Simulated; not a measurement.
Question: These are the eigenvalues of the occupied orbitals of an atom or ion with whole-number occupations (eV). All-electron calculation, Dirac Kohn-Sham, exchange-only B88, spin-unpolarised, spherical densities, finite nucleus; Fermi nuclear charge, rms radius of each element as measured or else 0.836 A^(1/3) + 0.57 fm. Program: a radial shooting solver on a logarithmic mesh with Libxc functionals.

1s1/2: -142177.1
2s1/2: -27457.61
2p1/2: -26598.75
2p3/2: -20751.30
3s1/2: -7130.832
3p1/2: -6728.132
3p3/2: -5351.684
3d3/2: -4716.213
3d5/2: -4451.709
4s1/2: -1921.411
4p1/2: -1733.210
4p3/2: -1359.550
4d3/2: -1061.902
4d5/2: -995.5621
4f5/2: -603.2909
4f7/2: -584.8644
5s1/2: -463.0018
5p1/2: -385.0188
5p3/2: -288.0691
5d3/2: -173.7156
5d5/2: -159.3464
6s1/2: -87.3930
6p1/2: -63.8073
6p3/2: -48.1957
5f5/2: -34.3192
5f7/2: -32.2375

Which element is it, and in what charge state? The configuration may be excited. Open shells, if any, are shared by 2j + 1.

Answer: Z = 100, fermium, charge +3: Fm3+ in [Rn] 5f11. The list shows which subshells hold electrons but not how many an open one holds; the 1s level, -5224.9 hartree, gives Z - s = 102.2 by -(Z - s)^2/2, which with screening and relativity narrows Z to a few neighbours, and the depths of the outer levels then fix element, charge and occupations together.

The run behind this needed 0.23 s of wall time on one thread (processor not recorded).
